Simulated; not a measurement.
Values are calculated unless marked as measured or tabulated.
Species: neutral livermorium. Configuration: [Rn] 5f14 6d10 7s2 7p4 (a chosen configuration; the ground configuration is not known).

Code: a radial shooting solver on a logarithmic mesh with Libxc functionals. Model: non-relativistic Kohn-Sham, LDA (Slater exchange, Perdew-Wang correlation), spin-unpolarised, spherical densities, point nucleus; relativity is left out, which matters for an element this heavy.

Energy parts (hartree):
part                        energy
total                  -44479.2726
kinetic                 44469.8272
electron-nucleus      -105312.9087
Hartree                 16984.7944
exchange-correlation     -620.9854

Orbitals (lengths in bohr, moments of r in powers of bohr):
| orbital | occ. | eigenvalue (hartree) | <r^4> | <1/r> |
|---|---|---|---|---|
| 1s | 2 | -5971.378 | 1.288e-07 | 115.4 |
| 2s | 2 | -1086.440 | 0.00001943 | 27.63 |
| 2p | 6 | -1059.189 | 0.00001188 | 27.69 |
| 3s | 2 | -296.8054 | 0.0005822 | 11.10 |
| 3p | 6 | -282.7370 | 0.0004935 | 11.08 |
| 3d | 10 | -256.3412 | 0.0003006 | 11.06 |
| 4s | 2 | -85.93595 | 0.009585 | 5.256 |
| 4p | 6 | -78.91918 | 0.009410 | 5.195 |
| 4d | 10 | -65.68230 | 0.008746 | 5.079 |
| 4f | 14 | -46.97931 | 0.006799 | 4.912 |
| 5s | 2 | -22.19288 | 0.1296 | 2.631 |
| 5p | 6 | -19.05451 | 0.1432 | 2.553 |
| 5d | 10 | -13.30557 | 0.1795 | 2.388 |
| 5f | 14 | -5.81601 | 0.3015 | 2.087 |
| 6s | 2 | -4.19426 | 2.179 | 1.239 |
| 6p | 6 | -3.07584 | 2.920 | 1.153 |
| 6d | 10 | -1.24483 | 6.792 | 0.9474 |
| 7s | 2 | -0.44037 | 82.93 | 0.4874 |
| 7p | 4 | -0.20667 | 200.6 | 0.3986 |

The highest occupied level is 7p at -5.624 eV. The electron density at the nucleus is 1.134e+06 e/bohr^3. The density falls to 0.001 e/bohr^3 at r = 5.06 bohr. Virial ratio -V/T = 2.00021.

Timing: the run behind this took 0.15 s on one thread (processor not recorded).
